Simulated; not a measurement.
Mo(CNH)(CO)5 (C6HMoNO5) was relaxed with PBE-D4 (def2-SVP) in these states: charge +1 doublet, neutral singlet, neutral triplet. The geometries follow in no particular order.

In the def2 sets Mo takes a core potential; there is no spin–orbit coupling.

A:

```csv
atom,x (Å),y (Å),z (Å)
Mo1,-0.2921,0.1365,0.0098
C2,1.6429,-0.7672,-0.0549
N3,2.7066,-1.2638,-0.0903
H4,3.6281,-1.6951,-0.1215
C5,-2.1987,1.0266,0.0734
O6,-3.2364,1.5111,0.1081
C7,-0.6241,-0.4540,-1.9630
O8,-0.8005,-0.7673,-3.0528
C9,0.0559,0.7196,1.9820
O10,0.2428,1.0281,3.0714
C11,0.4993,1.8704,-0.8376
O12,0.9330,2.8188,-1.3165
C13,-1.0671,-1.6050,0.8567
O14,-1.4897,-2.5586,1.3352
```

B:

```
atom   x (Å)   y (Å)   z (Å)
 Mo1   0.281  -0.191   0.266
  C2  -0.602   0.057  -1.651
  N3  -1.110   0.212  -2.707
  H4  -1.522   0.322  -3.624
  C5   0.518   0.231   2.256
  O6   0.609   0.512   3.383
  C7   1.467  -1.651  -0.536
  O8   2.219  -2.499  -0.813
  C9  -1.246   1.492   0.720
 O10  -1.686   2.195   1.542
 C11  -1.142  -1.577   0.752
 O12  -1.950  -2.364   1.027
 C13   1.684   1.229  -0.180
 O14   2.481   2.032  -0.435
```

C:

Cartesian coordinates in Å:
```
Mo 0.319 0.047 -0.003
C -1.754 -0.258 0.015
N -2.928 -0.430 0.024
H -3.925 -0.578 0.032
C 2.340 0.344 -0.020
O 3.488 0.512 -0.029
C 0.601 -1.901 0.579
O 0.761 -3.001 0.908
C 0.020 1.992 -0.584
O -0.150 3.091 -0.912
C 0.241 0.623 1.965
O 0.197 0.949 3.077
C 0.378 -0.532 -1.970
O 0.411 -0.859 -3.082
```

**Question.** Judge from the bond lengths which geometry belongs to which state (an estimate).

**Answer.** A is the charge +1 doublet (Mo1–C9 2.086 Å, Mo1–C5 2.105 Å, Mo1–C2 2.137 Å); B is the neutral triplet (Mo1–C9 2.318 Å, Mo1–C5 2.048 Å, Mo1–C2 2.125 Å); C is the neutral singlet (Mo1–C9 2.052 Å, Mo1–C5 2.043 Å, Mo1–C2 2.095 Å).

Run times: 3 timed runs behind this (PBE-D4/def2-SVP relaxation; inputs of 14 atoms) needed 18 to 93 s of wall time each, on one NVIDIA H100 GPU, with 2 threads of AMD EPYC 7R13. Launch command: `dft run in.yaml --threads 2 --pin off --events-out ev --progress --plain --max-ram 32768MiB --backend cuda --devices 0, --max-vram 18GiB`. The hosts and some GPUs were shared, and the program was a development build.
